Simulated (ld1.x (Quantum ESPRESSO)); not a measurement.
## Configuration tests for nobelium (TM)

```json
{
  "Element": "No (Z = 102)",
  "Generator": "ld1.x (Quantum ESPRESSO) 7.5",
  "Type": "norm-conserving Troullier–Martins (Kleinman–Bylander form)",
  "Functional": "PBE",
  "Relativity": "scalar-relativistic",
  "Frozen core": "[Xe] 4f14 5d10",
  "Valence charge": "24",
  "Reference configuration": "5f14 6s2 6p6 6d0 7s1 7p0 (charge +1)",
  "Partial waves": "6s (bound): rc 1.80 bohr; 6p (bound): rc 2.20 bohr; 5f (bound): rc 0.90 bohr; 6d (bound, empty): rc 3.45 bohr",
  "Local potential": "the d channel",
  "Core correction": "Bessel-smoothed model core, default radius (core density twice the valence density)"
}
```

Occupied shells without a wave of their own: 7s. They enter only through the test configuration that unscreens the potential, and ld1.x also counts them in the model core charge.

Energies are relative to the spin-unpolarised reference configuration 5f14 6s2 6p6 6d0 7s1 7p0; without spin polarisation the order of configurations can differ from experiment.

ld1.x takes every shell without a wave as core, so the model core holds the 7s electrons as well and exchange and correlation see them twice. This cancels in the reference configuration, but the file is broken for other ones, and its errors say nothing about a proper core correction.

| valence configuration | charge | ΔE all-electron (eV) | error AE − PS (meV) |
| --- | --- | --- | --- |
| 5f14 6s2 6p6 6d0 7s2 7p0 | 0 | -6.884 | +631 |
| 5f14 6s2 6p6 6d0 7s0 7p0 | +2 | 12.941 | -1319 |
| 5f13 6s2 6p6 6d0 7s0 7p0 | +3 | 41.653 | -2089 |
| 5f13 6s2 6p6 6d1 7s1 7p0 | +1 | 8.670 | +0.9 |
| 5f14 6s2 6p6 6d0 7s1 7p1 | 0 | -3.347 | -67 |
| 5f14 6s2 6p6 6d0.5 7s1.5 7p0 | 0 | -4.952 | +299 |
| 5f13 6s2 6p6 6d1 7s2 7p0 | 0 | 0.813 | +930 |

Levels in the configuration 5f14 6s2 6p6 6d0.5 7s1.5 7p0:

```json
{"level": "5f", "all-electron (eV)": "-6.049", "pseudo (eV)": "-5.869"}
{"level": "6s", "all-electron (eV)": "-64.267", "pseudo (eV)": "-64.100"}
{"level": "6p", "all-electron (eV)": "-25.877", "pseudo (eV)": "-25.717"}
{"level": "6d", "all-electron (eV)": "-0.487", "pseudo (eV)": "-0.369"}
{"level": "7s", "all-electron (eV)": "-4.357", "pseudo (eV)": "-4.939"}
```

These tests converged, but a pseudo level misses the all-electron one widely, so the file describes the atom poorly there or has found another state: 5f13 6s2 6p6 6d0 7s0 7p0: empty 7s by 2.7 eV.

The potential misses its own reference levels by up to 1.0 eV.

Cost: the run behind this took 2.3 s of wall time on one thread (processor not recorded).
